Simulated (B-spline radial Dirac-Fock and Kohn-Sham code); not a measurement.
Form factor and incoherent scattering function of Ra²⁰⁺

System: radium as Ra²⁰⁺, configuration 1s2 2s2 2p6 3s2 3p6 3d10 4s2 4p6 4d10 4f14 5s2 5p6.

These are calculated numbers from a radial B-spline solver; the model is Dirac-Fock densities. f₀ is the Fourier transform of the spherical electron density, S the Waller-Hartree incoherent function, and s = sin θ/λ.

```
s (Å⁻¹)      f₀       S
      0  68.000   0.000
   0.05  67.804   0.173
   0.07  67.617   0.337
   0.08  67.501   0.439
   0.11  67.063   0.818
   0.13  66.698   1.129
   0.17  65.805   1.874
   0.21  64.707   2.758
   0.27  62.729   4.276
   0.34  60.021   6.221
   0.43  56.126   8.828
   0.55  50.664  12.292
    0.7  44.113  16.446
   0.88  37.309  20.941
   1.11  30.442  25.713
   1.41  23.913  30.863
   1.79  18.548  36.504
   2.26  14.905  42.459
   2.86  12.159  48.197
   3.62   9.245  52.904
   4.59   6.559  56.760
   5.81   4.988  59.955
   7.36   4.025  62.513
```

f₀ starts at the number of electrons, 68, and has fallen to half at s ≈ 0.99 Å⁻¹. The sum of ⟨r²⟩ over the electrons is 10.66 bohr².
